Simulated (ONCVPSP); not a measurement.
# Pseudopotential generation for neptunium: ONCV, PBEsol, scalar-relativistic.

| Property | Result |
| --- | --- |
| Element | Np (Z = 93) |
| Generator | ONCVPSP 4.0.1 |
| Type | optimised norm-conserving Vanderbilt (ONCV) |
| Functional | PBEsol |
| Relativity | scalar-relativistic |
| Frozen core | [Xe] 4f14 5d10 |
| Valence charge | 15 |
| Reference configuration | 5f3.5 6s2 6p6 6d1.5 7s2 |
| Partial waves | 6s+7s: rc 2.60 bohr, ncon 5, nbas 8, qcut 4.4 1/bohr, 2 projectors; 6p: rc 2.30 bohr, ncon 5, nbas 9, qcut 5.1 1/bohr, 3 projectors, debl 1.7 Ha; 6d: rc 3.25 bohr, ncon 4, nbas 8, qcut 4.1 1/bohr, 3 projectors, debl 3.1 Ha; 5f: rc 1.45 bohr, ncon 4, nbas 8, qcut 12.7 1/bohr, local |
| Local potential | the f channel |
| Core correction | Teter function, fcfact 5.75, rcfact 1.7 |

All-electron outer shells of the reference configuration (PBEsol, scalar-relativistic, ld1.x):

| shell | level (eV) | outermost node (bohr) | outermost maximum (bohr) |
| --- | --- | --- | --- |
| 5d | -106.78 | 0.42 | 0.78 |
| 6s | -51.45 | 0.76 | 1.31 |
| 6p | -25.09 | 0.87 | 1.58 |
| 5f | -5.87 | 0.43 | 1.02 |
| 7s | -4.54 | 1.70 | 3.34 |
| 6d | -2.69 | 1.04 | 2.29 |

Results:

| Item | Value |
| --- | --- |
| Cutoffs needed | 55 Ha and 63 Ha (the cutoffs (Ha) at which the residual kinetic energy of the hardest occupied pseudo-wave falls to 1 and 0.1 mHa per electron) |
| Ghost test | ghosts flagged at negative energy: s at -211.3 eV; GHOST(+) flagged for p at 37.4 eV, d at 157.0 eV; a true bound ghost makes a file unfit for plane-wave use |
| Largest excitation error | -46 meV (all-electron minus pseudo) for 5f4 6s2 6p6 6d1 7s0, out of 4 test configurations |
| rms error of d²Exc/dni dnj | 5.83 mHa without and 2.95 mHa with the model core |

Generation and tests took about 24 s on one core of a shared server CPU.
